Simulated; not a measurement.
One start relaxed at several levels (unnamed code in def2-TZVP; correlated levels with the program's default frozen cores; the program runs unrestricted): SeCl, multiplicity 2.

```xyz
2

Se    -0.6182    -0.6414    -0.5804
Cl     0.6182     0.6414     0.5804
```
Charge 0, spin multiplicity 2.

CCSD(T) started from a stationary point reached with PBE0/def2-TZVP. Bonds are judged by distance (1.2 times the sum of covalent radii, 1.32 for bridging hydrogen, 1.5 where pieces are held stiffly; atoms across a flat four-ring of two O, N, S or halogen bridges, and doubly bridged s-block atoms, are not joined).

The multiplicity alone is fixed; the levels may sit in different spatial states.

| level | first stationary point | lowering from it (kcal/mol) | final structure | point group | Cl–Se bonds (Å) | lowest mode (cm⁻¹) | rough cost (core-s, shared machine) |
|---|---|---|---|---|---|---|---|
| PBE | minimum | 0.0 | same bonds | C∞v | 2.143 | 433 | 30 |
| r2SCAN | minimum | 0.0 | same bonds | C∞v | 2.128 | 446 | 50 |
| B3LYP (VWN5) | minimum | 0.0 | same bonds | C∞v | 2.148 | 431 | 50 |
| PBE0 | minimum | 0.0 | same bonds | C∞v | 2.120 | 456 | 40 |
| CCSD(T) | minimum | 0.0 | same bonds | C∞v | 2.138 | 443 | 1000 (from a pre-relaxed start) |

No other multiplicity that converged ends lower.
PBE, r2SCAN, B3LYP (VWN5), PBE0: At the end point <S²> = 0.75.
CCSD(T): At the end point <S²> of the reference = 0.76.
